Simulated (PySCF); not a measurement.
Intended: C3H2N, doublet (typed; the unrestricted solution is spin-contaminated), geometry from GFN2-xTB, HF/6-31G*, TDA (PySCF).

PySCF was given this input:
```python
from pyscf import gto, scf, tdscf

mol = gto.Mole()
mol.atom = '''
    C    -0.113138   -1.673188    0.009367
    C     0.548551   -0.556984   -0.005074
    C    -0.072797    0.716799   -0.002318
    H     0.061678   -2.721787    0.011804
    H     1.644219   -0.484411   -0.020722
    N    -0.554513    1.755205   -0.000419
'''
mol.basis = '6-31g*'
mol.charge = 0
mol.spin = 1
mol.verbose = 3
mol.build()

mf = scf.UHF(mol)
mf.kernel()
td = mf.TDA()
td.nstate = 5
td.kernel()
td.analyze()
```

Output, abridged:

```
converged SCF energy = -169.122284116112  <S^2> = 1.1106856  2S+1 = 2.3329686
<class 'pyscf.tdscf.uhf.TDA'> does not have attributes  nstate
Excitation energies (eV)
[5.19181931 5.86876132 6.17745445]

** Excitation energies and oscillator strengths **
Excited State   1:      5.19182 eV    238.81 nm  f=0.0171
Excited State   2:      5.86876 eV    211.26 nm  f=0.0013
Excited State   3:      6.17745 eV    200.70 nm  f=0.0001
```

What went wrong, and how is it mended?

td.nstate is no attribute, so the default of three states ran. The run ends without an error and gives excitation energies of 5.19, 5.87, 6.18 eV, where the correct input gives 5.19, 5.87, 6.18, 6.21, 6.50 eV. Mend: td.nstates.
```diff
 td = mf.TDA()
-td.nstate = 5
+td.nstates = 5
 td.kernel()
```
